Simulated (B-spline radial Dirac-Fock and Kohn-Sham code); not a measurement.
## Ionisation of each subshell: Am⁴⁹⁺

System: the Am⁴⁹⁺ ion in the configuration [Kr] 4d10; nuclear rms radius 5.9048 fm (A = 243).

Calculated with a radial atomic solver, using ΔSCF Dirac-Fock with Breit, self-energy and vacuum polarisation, finite nucleus, configuration average. Correlation and solid-state effects are left out. Energies are counted from the vacuum level.

All terms are in eV, carry their sign (relaxation lowers the binding energy) and add up to the binding energy; ⟨r⟩ is the mean radius of the orbital in the initial state.

```tsv
subshell	−ε (Koopmans)	relaxation	Breit	self-energy	vacuum polarisation	binding energy	⟨r⟩ (bohr)
K (1s)	128257.2	-76.14	-538.33	-389.45	101.92	127355.2	0.013
L1 (2s)	26350.5	-33.54	-69.38	-65.11	16.51	26199.0	0.054
L2 (2p1/2)	25493.6	-39.48	-113.97	-6.78	2.19	25335.5	0.043
L3 (2p3/2)	20995.4	-32.92	-60.14	-6.07	-0.47	20895.8	0.054
M1 (3s)	8521.5	-10.40	-14.88	-15.56	3.95	8484.6	0.139
M2 (3p1/2)	8136.2	-11.66	-24.27	-2.06	0.59	8098.8	0.130
M3 (3p3/2)	7062.3	-9.41	-12.38	-1.70	-0.14	7038.7	0.149
M4 (3d3/2)	6467.5	-11.99	-10.74	0.92	-0.16	6445.6	0.128
M5 (3d5/2)	6255.1	-11.17	-7.34	0.38	-0.15	6236.9	0.133
N1 (4s)	3735.0	-1.87	-4.57	-4.84	1.23	3725.0	0.287
N2 (4p1/2)	3558.1	-2.03	-7.29	-0.62	0.19	3548.3	0.283
N3 (4p3/2)	3221.7	-1.60	-3.59	-0.54	-0.05	3215.9	0.311
N4 (4d3/2)	2943.9	-1.83	-3.01	0.26	-0.05	2939.3	0.299
N5 (4d5/2)	2878.1	-1.66	-1.97	0.10	-0.05	2874.6	0.307
```

For the deepest level, K (1s), the Breit terms make up -0.423 % of the binding energy, QED -0.226 % and orbital relaxation -0.060 %.

Going to the tabulated ground configuration of the next ion removes an electron from N5 (4d5/2), computed at 2874.6 eV. NIST lists 2874 ± 4 eV as the ionisation energy of this species (theoretical), -0.57 eV from the computed value, within the stated uncertainty.
